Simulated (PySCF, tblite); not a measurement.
C₄H₉NP₂.
Structure used (GFN2-xTB), in Å, numbered top down from 1:
```xyz
16
C4H9NP2 angstrom
N     -3.163   -1.261   -0.344
C     -2.744   -0.253    0.000
C     -2.168    0.977    0.445
P     -0.405    0.711    1.060
C      0.298   -0.125   -0.438
C      1.586   -0.810    0.010
P      2.234    0.151    1.460
H     -2.759    1.387    1.269
H     -2.149    1.706   -0.371
H     -0.694   -0.471    1.754
H      0.519    0.658   -1.173
H     -0.413   -0.823   -0.887
H      2.323   -0.882   -0.793
H      1.370   -1.824    0.364
H      2.635    1.267    0.727
H      3.522   -0.399    1.442
```

Theory: B3LYP/def2-SVPD in PySCF (dipole) on a GFN2-xTB geometry, gas phase.

Take the most abundant isotopes and a rigid rotor. The values belong to one conformer with, in the numbering `[N:1]#[C:2][CH2:3][PH:4][CH2:5][CH2:6][PH2:7]`, C2–C3–P4–C5 54°, C3–P4–C5–C6 -163°, P4–C5–C6–P7 -27°, C5–C6–P7–H -72° and -165°.

(1) What are A, B and C (GHz)?

(2) What kind of rotor is it?

(3) Is it planar, by Δ = Ic − Ia − Ib?

(4) Give the other two planar moments, Paa and Pbb, and the rms extents of the mass along the axes.

(5) Which types of transition are allowed, and where do some lines up to J = 3 fall?

(6) Estimate the classical rotational partition function at 10 K, 50 K and 500 K.

Results:

(1) Ia = 121.09, Ib = 564.33, Ic = 634.85 u·Å²; 505379 MHz·u·Å²/I gives 4174, 895.5 and 796.1 MHz, that is A = 4.1736, B = 0.8955, C = 0.7961 GHz.

(2) A near-prolate asymmetric top: κ = (2 × 895.5 − 4174 − 796.1)/(4174 − 796.1) = -0.94.

(3) Not planar: Δ = Ic − Ia − Ib = -50.57 u·Å². For a rigid frame Δ = −2 Σ m c², so Σ m c² = 25.28 u·Å² lies off the ab plane: 10.11 from hydrogen and 15.18 from heavier atoms. The atom farthest from that plane is 1.82 Å away.

(4) Paa = Σ m a² = (Ib + Ic − Ia)/2 = 539.04 and Pbb = Σ m b² = (Ia + Ic − Ib)/2 = 95.80 u·Å². With the mass M = 133.02 u, the rms extents √(P/M) along a, b and c are 2.01, 0.85, 0.44 Å.

(5) The dipole components are |μa| = 2.13 D, |μb| = 1.33 D, |μc| = 1.83 D. The squared components, which scale the intensities, stand as 1.00 : 0.39 : 0.74 (a : b : c). Some lines, for components of 0.1 D or more:

```tsv
type	branch	J(Ka,Kc)	MHz	lower level (cm⁻¹)
c	Q	1(1,1) ← 1(0,1)	3278	0.056
a	R	2(1,1) ← 1(1,0)	3483	0.169
b	Q	3(1,2) ← 3(0,3)	3636	0.338
a	R	3(2,2) ← 2(2,1)	5075	0.613
a	R	3(1,2) ← 2(1,1)	5223	0.285
b	R	3(1,3) ← 2(0,2)	8105	0.169
b	R	2(2,1) ← 1(1,0)	13317	0.169
b	R	3(2,2) ← 2(1,1)	14909	0.285
b	Q	3(3,1) ← 3(2,2)	16640	0.783
b	R	3(3,0) ← 2(2,1)	21715	0.613
```

(6) Point group C1, symmetry number σ = 1; q = (√π/σ)·√((kT/h)³/(ABC)), k/h = 20836.6 MHz/K: 3090 at 10 K, 34600 at 50 K, 1090000 at 500 K.

Its GFN2-xTB frequencies are all real (lowest 54 cm⁻¹). Constants of a rigid frame at the computed geometry: no zero-point averaging, no centrifugal distortion. Quadrupole hyperfine structure (14N) is left out.

The run took 40 s on Arm Neoverse V1, one thread, shared host with 32 logical CPUs at a one-minute load of 21, and the process peaked at 0.88 GiB of memory. This is the B3LYP/def2-SVPD job that gave the dipole, with the excitations it also computed.
